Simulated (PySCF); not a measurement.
**Electron correlation in Po (polonium, neutral)**

[Xe] 4f14 5d10 6s2 6p4, high-spin 3P determinant. Calculation: PySCF 2.14, in def2-TZVPPD with the def2 core potential (60 electrons) (7s6p4d2f, 59 functions); a scalar-relativistic core potential. Frozen: nothing; 24 electrons correlated.

| level | correlation energy (mhartree) |
| --- | --- |
| CCSD | -484.54 |
| (T) | -9.75 |
| CCSD(T) | -494.29 |

Diagnostics: T1 = 0.0064, D1 = 0.0310, largest double amplitude 0.030.

Is a single reference adequate?

Yes, within this model without spin-orbit coupling: T1 lies below 0.03 and no double amplitude reaches 0.07.

The basis has no tight functions for the innermost shells, so their pair energies are far from complete.

This basis was not built for core-valence correlation, so the inner-shell part is incomplete.

Spin-orbit coupling is strong in this species, so the high-spin LS determinant is a model state.
